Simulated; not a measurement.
Cu(AsH3)Ph (C6H8AsCu) was relaxed with r2SCAN-D4 (def2-SVP) in these states: charge +1 doublet, neutral singlet. The geometries follow in no particular order.

A:

```xyz
16

Cu   -1.540   -0.747    0.290
As   -3.537   -1.773    0.743
H    -4.853   -1.046    0.567
H    -3.815   -2.293    2.136
H    -3.938   -3.033    0.008
C     0.128    0.079   -0.050
C     0.347    1.452    0.205
C     1.581    2.067   -0.035
C     2.649    1.322   -0.544
C     2.467   -0.039   -0.810
C     1.228   -0.643   -0.565
H    -0.466    2.070    0.606
H     1.710    3.134    0.178
H     3.616    1.799   -0.734
H     3.296   -0.634   -1.209
H     1.126   -1.713   -0.786
```

B:

```tsv
atom	x (Å)	y (Å)	z (Å)
Cu1	-0.417	0.945	-0.503
As2	0.399	3.079	-0.194
H3	0.823	3.849	-1.413
H4	1.625	3.259	0.657
H5	-0.507	4.091	0.447
C6	-1.260	-0.790	-0.898
C7	-0.032	-1.183	-1.443
C8	0.925	-1.703	-0.544
C9	0.627	-1.812	0.821
C10	-0.609	-1.389	1.327
C11	-1.592	-0.864	0.460
H12	0.166	-1.143	-2.519
H13	1.894	-2.039	-0.926
H14	1.369	-2.238	1.501
H15	-0.830	-1.481	2.395
H16	-2.582	-0.580	0.832
```

Judge from the bond lengths which geometry belongs to which state (an estimate).

A is the neutral singlet (Cu1–C6 1.892 Å, Cu1–As2 2.290 Å, C6–C11 1.413 Å); B is the charge +1 doublet (Cu1–C6 1.969 Å, Cu1–As2 2.306 Å, C6–C11 1.400 Å).

The restricted singlet is unstable towards broken spin symmetry in Hartree–Fock (as tested in another run); at r2SCAN-D4/def2-SVP this wasn't settled.

Time and hardware: of two timed runs behind this (r2SCAN-D4/def2-SVP relaxation; inputs of 16 atoms), the shorter needed 18 s of wall time and the longer 2.6 min, on one NVIDIA H100 GPU, with 2 threads of AMD EPYC 7R13. Launch command: `dft run in.yaml --threads 2 --pin off --events-out ev --progress --plain --max-ram 32768MiB --backend cuda --devices 0, --max-vram 18GiB`. The hosts and some GPUs were shared, and the program was a development build.
